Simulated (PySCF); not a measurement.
Ag2 (SMILES [Ag][Ag]), singlet, geometry from GFN2-xTB (such geometries of metal compounds can be far from the true shape) (core potentials on Ag).

The PySCF input:
```python
from pyscf import gto, scf

mol = gto.Mole()
mol.atom = '''
    Ag   -0.000000   -0.000000   -1.296451
    Ag    0.000000    0.000000    1.296451
'''
mol.basis = 'def2-svp'
mol.ecp = {'Ag': 'def2-svp'}
mol.charge = 0
mol.spin = 0
mol.verbose = 4
mol.build()

mf = scf.RHF(mol)
mf.kernel()
```

Predict the number of basis functions from HF/def2-SVP run with PySCF.

62

Give the HOMO energy at the level HF/def2-SVP.

-6.24 eV

Estimate the total energy that HF/def2-SVP returns for this input.

-292.1821 Eh

Predict the dipole moment from HF/def2-SVP.

0.00 D

What is the computed HOMO-LUMO gap (HF/def2-SVP)?

6.44 eV

Estimate the Mulliken (on the basis functions themselves) charges in atom order that HF/def2-SVP returns for this input.

Ag1 0.00, Ag2 0.00
